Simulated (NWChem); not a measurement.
|  | SMILES | formula | geometry optimised at |
|---|---|---|---|
| A | N[Te]I | NH2TeI | PBE0/def2-SVP |
| B | [CH3][Mg][SiH3] | CH6MgSi | B3LYP/6-31G* (spherical d) |
| C | O[Te]S | H2TeSO | PBE0/def2-SVP |
| D | C=[CH][SnH2][Cl] | C2H5ClSn | PBE-D3(BJ)/def2-SVP |

Q: Rank by dipole moment, lowest first, as NWChem gives it at PBE/def2-SVP; def2 core potentials past Kr. Flexible species stand in one conformer each, which need not be the lowest.

A: C (0.66 D), B (1.28 D), A (1.95 D), D (2.59 D)
